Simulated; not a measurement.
Species: Po3+. Configuration: [Xe] 4f14 5d(3/2: 4, 5/2: 5) 6s2 6p(1/2: 2, 3/2: 0) (not the ground configuration). Method: Dirac Kohn-Sham, relativistic LDA (MacDonald-Vosko exchange, VWN5 correlation), spin-unpolarised, spherical densities, finite nucleus; Fermi nuclear charge, rms radius 5.5628 fm; computed with a radial shooting solver on a logarithmic mesh with Libxc functionals.

Normalised radial functions P(r) = r R(r) (large component), r in bohr:

```
   r/bohr * 5s1/2, o 5d5/2, + 6p1/2 (the largest magnitude, 1.34, reaches the edge; | marks zero, & curves that meet)
 0.001088                             & *
 0.001266                             & *
 0.001463                             &  *
 0.001703                             &  *
 0.001982                             &  *
 0.002289                             &   *
 0.002665                             &   *
 0.003103                             &   *
 0.003612                             &   *
 0.004171                             &    *
 0.004856                             o+   *
 0.005653                             o+   *
 0.006529                             o+   *
 0.007601                             o+   *
 0.008849                             o+   *
   0.0103                             o+  *
   0.0119                             o +*
  0.01385                             o &
  0.01612                             o*+
  0.01862                             *o+
  0.02168                           * |o +
  0.02524                         *   |o +
  0.02938                        *    | o+
  0.03393                      *      | o+
   0.0395                     *       | +o
  0.04598                      *      | + o
   0.0531                       *     |+   o
  0.06182                         *   +     o
  0.07197                            +*      o
  0.08378                           + |   *  o
  0.09676                          +  |      *o
   0.1126                         +   |      o  *
   0.1311                          +  |     o    *
   0.1514                           + |   o   *
   0.1763                             &  *
   0.2053                         *o  | +
   0.2389                  *   o      |   +
    0.276              *    o         |    +
   0.3213              *   o          |    +
    0.374                   &         |  +
   0.4319                       o    *+
   0.5028                         +   o         *
   0.5854                      +      |      o            *
   0.6815                     +       |            o            *
    0.787                      +      |                 o        *
   0.9162                         +   |                    o  *
    1.067                             | +               *  o
    1.232                             |      +    *      o
    1.434                             |      *    +   o
    1.669                             |  *        o  +
    1.944                             |*      o       +
    2.245                             |*   o         +
    2.613                             *  o         +
    3.042                             *o       +
    3.513                             *o    +
     4.09                             &  +
    4.761                             & +
    5.543                             &+
    6.401                             &
    7.452                             &
```

5s1/2: eigenvalue -205.01 eV, 4 radial nodes at r = 0.0181, 0.0733, 0.190, 0.436 bohr, <r> = 0.809 bohr, 90 % of the charge inside 1.15 bohr. 5d5/2: eigenvalue -64.814 eV, 2 radial nodes at r = 0.179, 0.506 bohr, <r> = 1.16 bohr, 90 % of the charge inside 1.72 bohr. 6p1/2: eigenvalue -34.462 eV, 4 radial nodes at r = 0.0610, 0.179, 0.425, 1.02 bohr, <r> = 2.15 bohr, 90 % of the charge inside 3.09 bohr.

The calculation behind this took 0.22 s of wall time on one thread (processor not recorded).
